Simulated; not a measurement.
Reactions of `N[SiH](F)[SeH]`.

Calculated with an electronic-structure code (gas phase, PBE0-D4/def2-TZVP geometries, no zero-point term in ΔE). CCSD(T)/CBS is the MP2 limit (def2-TZVPP, def2-QZVPP) plus CCSD(T) − MP2 in def2-TZVPP, frozen cores. This one scheme is used for every species. For Se outer-core shells are correlated without core-valence functions, which leaves a few kJ/mol of doubt a bond. Scalar relativity is left out up to krypton. Each species was taken in one conformer, which may not be the lowest.

Q: Order these by ΔE at CCSD(T)/CBS, lowest first. (Best estimate.)
A. `N[SiH](F)[SeH]` + H₂O → `O[SiH](F)[SeH]` + NH₃
B. `N[SiH](F)[SeH]` + CH₄ → `C[SiH](F)[SeH]` + NH₃
C. `N[SiH](F)[SeH]` + silanol → `F[SiH]([SeH])O[SiH3]` + NH₃
D. `N[SiH](F)[SeH]` + SiH₄ → `N[SiH]([SiH3])[SeH]` + H–F
E. `N[SiH](F)[SeH]` + `C=COC` → `CO/C=C\[SeH]` + `N[SiH2]F`
F. `N[SiH](F)[SeH]` + dimethylamine → `CN(C)[SiH](N)F` + H₂Se
G. `N[SiH](F)[SeH]` + `OPO` → `OP(O)[SeH]` + `N[SiH2]F`

A: C (-15.4 kcal/mol), A (-10.7 kcal/mol), F (-2.9 kcal/mol), G (+8.4 kcal/mol), B (+14.8 kcal/mol), E (+27.0 kcal/mol), D (+36.2 kcal/mol).

Largest T1 diagnostic: 0.013, for `OPO`.

Wall times of runs on species here: PBE0-D4/def2-TZVP vibrational analysis (17 runs), 0.8 s to 3.9 min each. They ran on 2 to 4 threads of various AMD EPYC, Arm Neoverse and Intel Xeon processors (where recorded). Some shared hosts; development build.
